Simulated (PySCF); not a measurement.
Ligands exchanged one at a time, Sn CH3-C2H5. All species are isolated molecules in the gas phase. One relaxed conformer stands for each flexible species; it need not be the lowest. Strings in code marks are SMILES.

Quantity: redistribution energy (mixed species minus the weighted end members), in eV.

Level 1: B3LYP/LANL2DZ // B3LYP-D3(BJ)/def2-SVP (PySCF)
Level 2: BP86/6-31G* (LANL2DZ on Sn) // B3LYP-D3(BJ)/def2-SVP (PySCF)
Level 3: PBE/6-31G* (LANL2DZ on Sn) // B3LYP-D3(BJ)/def2-SVP (PySCF)
Level 4: frozen-core MP2/6-31G* (LANL2DZ on Sn) // B3LYP-D3(BJ)/def2-SVP (PySCF)

| species | level 1 | level 2 | level 3 | level 4 |
|---|---|---|---|---|
| 3 of 4 CH3 replaced by C2H5: `[Sn]([CH3])([CH2]C)([CH2]C)[CH2]C` | -0.013 | -0.015 | -0.008 | -0.004 |
| 1 of 4 CH3 replaced by C2H5: `[CH3][Sn]([CH3])([CH2]C)[CH3]` (C–C–Sn–C torsion 60°) | -0.010 | -0.011 | -0.007 | -0.004 |
| 2 of 4 CH3 replaced by C2H5: `[Sn]([CH2]C)([CH3])([CH3])[CH2]C` (C–C–Sn–C torsion -60°, C–Sn–C–C torsion 60°) | -0.018 | -0.021 | -0.012 | -0.008 |
